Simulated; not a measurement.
cyclo-(Cl2GeNMe)2 (C2H6Cl4Ge2N2). Charge 0, multiplicity 1. Geometry PBE-D4/def2-SVP; atoms count from 1.

Cartesian coordinates in Å:
```
Ge -1.095 0.119 -0.755
Cl -1.388 1.558 -2.348
Cl -2.905 -1.065 -0.674
N -0.474 0.874 0.820
C -0.695 2.213 1.342
Ge 1.095 -0.111 0.756
Cl 1.476 -1.525 2.350
Cl 2.879 1.109 0.596
N 0.438 -0.911 -0.773
C 0.694 -2.221 -1.344
H -0.224 3.016 0.731
H -1.783 2.423 1.405
H -0.296 2.290 2.374
H 1.219 -2.872 -0.614
H -0.257 -2.732 -1.603
H 1.316 -2.164 -2.264
```

Single mean-field runs in def2-TZVP are fitted with def2-universal-jkfit.

Question: Estimate the Mulliken populations from the PBE0/def2-TZVP orbitals of the program.

Answer: 
```csv
atom,charge (e)
Ge1,0.78
Cl2,-0.28
Cl3,-0.27
N4,-0.38
C5,-0.29
Ge6,0.78
Cl7,-0.27
Cl8,-0.28
N9,-0.37
C10,-0.28
H11,0.14
H12,0.14
H13,0.14
H14,0.14
H15,0.14
H16,0.14
```
Mulliken values depend strongly on the basis.

Question: And the Mayer bond orders between heavy atoms (over 0.3)?

Answer: Ge1–Cl2 1.03 (2.17 Å); Ge1–Cl3 1.03 (2.16 Å); Ge1–N4 0.99 (1.85 Å); Ge1–N9 1.01 (1.85 Å); N4–C5 0.93 (1.45 Å); N4–Ge6 0.99 (1.85 Å); Ge6–Cl7 1.03 (2.16 Å); Ge6–Cl8 1.03 (2.17 Å); Ge6–N9 1.01 (1.85 Å); N9–C10 0.92 (1.45 Å).
